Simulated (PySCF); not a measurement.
**Spin states and ions at one geometry of Tl(CH3)I2**

PySCF 2.14.0, RKS BP86, Tl def2-SVP with ECP60, C def2-SVP, H def2-SVP, I def2-SVP with ECP28; non-relativistic Hamiltonian with scalar-relativistic core potentials where named; density fitting; no spin-orbit coupling; singlets restricted, open shells unrestricted. The geometry is relaxed for charge 0, singlet, vacuum:

```xyz
7

Tl    0.6312    0.0000   -0.1712
C     2.8690    0.0000   -0.2795
H     3.1209    0.0000   -1.3564
H     3.2162    0.9196    0.2237
H     3.2162   -0.9196    0.2237
I    -0.9320    2.3056   -0.1254
I    -0.9320   -2.3056   -0.1254
```

Energies count from the relaxed state; an electron taken off or put on is at rest in vacuum. Charges and spins are Mulliken's.

```
                     state  energy (eV)  spin squared  charge on Tl1 (e)  spin on Tl1 (e)  dipole about the centre of mass (D)
 charge 0, singlet, vacuum         0.00          0.00               0.34             0.00                                 3.87
 charge 0, triplet, vacuum         2.63          2.00               0.22             0.34                                 2.49
charge +1, doublet, vacuum         8.80          0.75               0.42             0.00                                 3.43
```

**Question.** What does the state charge -1, doublet, vacuum give?

**Answer.** energy (eV) -1.32, spin squared 0.75, charge on Tl1 (e) 0.13, spin on Tl1 (e) 0.32, dipole about the centre of mass (D) 2.42.

With an electron taken off (doublet) the charges change, summed by element, by Tl +0.08 e, C +0.04 e, H +0.13 e, I +0.75 e. The vertical ionisation energy is 8.80 eV, against −ε(HOMO) = 6.22 eV of the relaxed state. The level lies 2.6 eV too high, as is usual for semilocal functionals and global hybrids, which keep a self-interaction error.

With an electron put on (doublet) the charges change, summed by element, by Tl -0.21 e, C -0.03 e, H -0.22 e, I -0.55 e. The vertical electron affinity is 1.32 eV, against −ε(LUMO) = 3.72 eV of the relaxed state. The basis has no diffuse functions, which an added electron needs. The added electron's level lies above zero.

Open shells may have lower solutions than those found. Hard to converge, so the more doubtful: charge 0, triplet, vacuum; charge +1, doublet, vacuum.

Run times: 5 timed runs behind this (inputs of 7 atoms) took 4.8 to 96 s of wall time each (median 56 s), on 2 threads of Arm Neoverse V1. The hosts were shared, so the times are rough.
